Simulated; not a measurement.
Species: Pm2+. Configuration: [Kr] 4d10 4f5 5s2 5p5 6s1 (not the ground configuration).

All-electron calculation, scalar-relativistic Kohn-Sham, PBE, spin-polarised, spherical densities, finite nucleus; open shells are filled with parallel spins first (spin-orbit coupling, left out, can overturn this in heavy ions); Fermi nuclear charge, rms radius 4.962 fm. Program: a radial shooting solver on a logarithmic mesh with Libxc functionals.

Energy parts (hartree):
part                       energy
total                 -10018.7194
kinetic                10684.8417
electron-nucleus      -24321.9483
Hartree                 3846.7057
exchange-correlation    -228.3185

Orbitals (lengths in bohr, moments of r in powers of bohr; <r^-3> diverges for s and p1/2; r(90%) holds 90 % of the orbital's charge):
orbital  occ.  eigenvalue (hartree)  r(90%)  <r^-3>
1s up       1             -1655.040  0.0419       -
1s down     1             -1655.037  0.0419       -
2s up       1             -269.6407   0.153       -
2s down     1             -269.6386   0.153       -
2p up       3             -240.8840   0.142    9577
2p down     3             -240.8814   0.142    9577
3s up       1             -59.32290   0.382       -
3s down     1             -59.26668   0.382       -
3p up       3             -50.29111   0.387    1964
3p down     3             -50.23489   0.387    1967
3d up       5             -37.90325   0.369   267.4
3d down     5             -37.85945   0.368   267.9
4s up       1             -12.37508   0.852       -
4s down     1             -12.22892   0.852       -
4p up       3              -9.41319   0.914   429.3
4p down     3              -9.26625   0.913   429.4
4d up       5              -5.22929    1.04   48.27
4d down     5              -5.08027    1.04   48.30
4f up       5              -0.78866    1.71   5.726
4f down     0              -0.64539    1.79   5.586
5s up       1              -2.23869    2.03       -
5s down     1              -2.11423    2.06       -
5p up       3              -1.50803    2.38   61.64
5p down     2              -1.40076    2.43   58.60
6s up       1              -0.58733    4.90       -
6s down     0              -0.52834    4.91       -

The highest occupied level is 6s up at -15.982 eV. The configuration is held as typed, so some empty levels lie below it. The spin density at the nucleus is 36.11 e/bohr^3 (1s -0.26, 2s -0.25, 3s -8.25, 4s 0.11, 5s 7.32, 6s 37.44). Spin moment in Bohr magnetons: 7. The density falls to 0.001 e/bohr^3 at r = 4.33 bohr. Summed over all electrons, <r^2> = 49.88 bohr^2, which gives a Langevin (diamagnetic) susceptibility term of -39.5 x 10^-6 cm^3/mol.

Run time: the run behind this needed 0.33 s of wall time on one thread (processor not recorded).
